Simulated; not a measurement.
Values are calculated unless marked as measured or tabulated.
Removal energies from the astatine ion At7+, [Xe] 4f14 5d10, by Delta-SCF beside the eigenvalue of the level emptied. Level of theory: scalar-relativistic Kohn-Sham, PBEsol, spin-polarised, spherical densities, finite nucleus; Fermi nuclear charge, rms radius of each element as measured or else 0.836 A^(1/3) + 0.57 fm (a radial shooting solver on a logarithmic mesh with Libxc functionals). Open shells are filled with parallel spins first.

removed from          final configuration  Delta-SCF (eV)  -eigenvalue (eV)
5d                          [Xe] 4f14 5d9          132.76            123.24
5p            [Kr] 4d10 4f14 5s2 5p5 5d10          212.67            201.85
5s            [Kr] 4d10 4f14 5s1 5p6 5d10          283.49            271.79
4f                         [Xe] 4f13 5d10          299.57            280.95

Time and hardware: 5 timed runs behind this took 0.33 to 0.34 s of wall time each (median 0.33 s), on one thread (processor not recorded).
